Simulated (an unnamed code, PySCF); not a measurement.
Gas-phase reaction R1 → P1 + P2, each structure at its B3LYP-D3(BJ)/def2-TZVP stationary point, reached from a drawn start (curvature not checked).
R1, C3H11GaO (SMILES [CH3][Ga-]([CH3])([CH3])[OH2+]) (charge 0, multiplicity 1):
```xyz
16

C     -0.16825     1.67824    -1.04501
Ga     0.22425    -0.08741    -0.18218
C     -0.52684    -1.73835    -1.01445
C      1.76858    -0.20649     1.07611
O     -1.37554     0.08887     1.44518
H      0.50108     1.83585    -1.89541
H     -0.01457     2.51506    -0.35902
H     -1.18995     1.73066    -1.42950
H     -0.56267    -2.56377    -0.30110
H      0.09846    -2.05569    -1.85330
H     -1.53329    -1.57726    -1.40839
H      1.67737    -1.06889     1.73899
H      2.70200    -0.31816     0.51789
H      1.86788     0.69254     1.68928
H     -1.22190     0.87937     1.97708
H     -2.24671     0.19521     1.04372
```
P1, C2H7GaO (SMILES [CH3][Ga]([CH3])[OH]) (charge 0, multiplicity 1):
```xyz
11

C      1.38937    -1.31847     0.22773
Ga     0.17090     0.22656     0.15460
C     -1.63840     0.40814    -0.62844
O      0.87251     1.69875     0.94569
H      2.26621    -1.07562     0.82629
H      0.89049    -2.18758     0.66014
H      1.71478    -1.59359    -0.77762
H     -1.63292     1.16852    -1.41197
H     -2.34854     0.72734     0.13692
H     -1.99004    -0.52937    -1.05862
H      0.30564     2.47522     0.92528
```
P2: CH4 (SMILES C), charge 0, multiplicity 1.

P less R. No zero-point or thermal terms; no spin–orbit coupling. One arrangement of each flexible species, with no search for the lowest.

Correlated levels freeze the cores. In cc and def2 sets filled d and f shells under p-block atoms count as core.

Run with the unnamed code (Gaussian basis) for Hartree–Fock, density functionals and correlated methods; PySCF for the D3/D4 terms. Each number belongs to the level named beside it.

PBE/def2-TZVPP gives -13.16 kcal/mol for the reaction energy.

**Question.** How do the other levels lie against it? Give each less PBE: PBE-D3(BJ)/def2-TZVPP, r2SCAN/def2-TZVPP, B3LYP/def2-TZVPP, wB97M-V/def2-TZVPP, B2PLYP/def2-TZVPP, MP2/cc-pVQZ, CCSD(T)/cc-pVTZ.

**Answer.** PBE-D3(BJ)/def2-TZVPP 2.13; r2SCAN/def2-TZVPP 1.50; B3LYP/def2-TZVPP -2.84; wB97M-V/def2-TZVPP 3.28; B2PLYP/def2-TZVPP -1.69; MP2/cc-pVQZ -0.13; CCSD(T)/cc-pVTZ 1.18 kcal/mol. 4 of 7 lie above PBE; the widest gap is to wB97M-V/def2-TZVPP.

The unnamed code is an electronic-structure program.
